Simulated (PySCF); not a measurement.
How methods differ on the ionisation energy of Th(46+)

Th(46+) [Kr] 4d8 (3F) → Th(47+) [Kr] 4d7 (4F), as a difference of total energies. Computed with PySCF 2.14 in an even-tempered Gaussian basis (17 s from 5.6 bohr⁻², ratio 2.5; 12 p from 7.3 bohr⁻², ratio 2.5; 9 d from 7.3 bohr⁻², ratio 2.5; 4 f from 35 bohr⁻², ratio 2.7; 3 g from 52 bohr⁻², ratio 2.7), with no relativity, point nucleus. Correlated levels: outer shells: [Ar] 3d10 frozen; virtual orbitals above 40 to 60 times the deepest correlated orbital energy dropped. The calculations carry no spin-orbit coupling.

```
                method  ionisation energy (eV)
                   UHF                  2534.6
                   LDA                  2536.8
                   PBE                  2536.7
                  PBE0                  2536.8
                r2SCAN                  2537.0
             BHandHLYP                  2536.3
                  BP86                  2537.1
    MP2 (outer shells)                  2534.9
SCS-MP2 (outer shells)                  2534.9
```

Spin-orbit coupling is strong in these open shells (close to jj coupling). The scalar numbers leave it out and a first-order estimate fails, so it can dominate the gap to the real levels.

All relativistic terms are absent from these numbers, so their closeness to the reference says little about the methods.

For comparison: 2524 ± 4 eV (theoretical estimate listed by NIST; NIST Atomic Spectra Database, ionization energies).
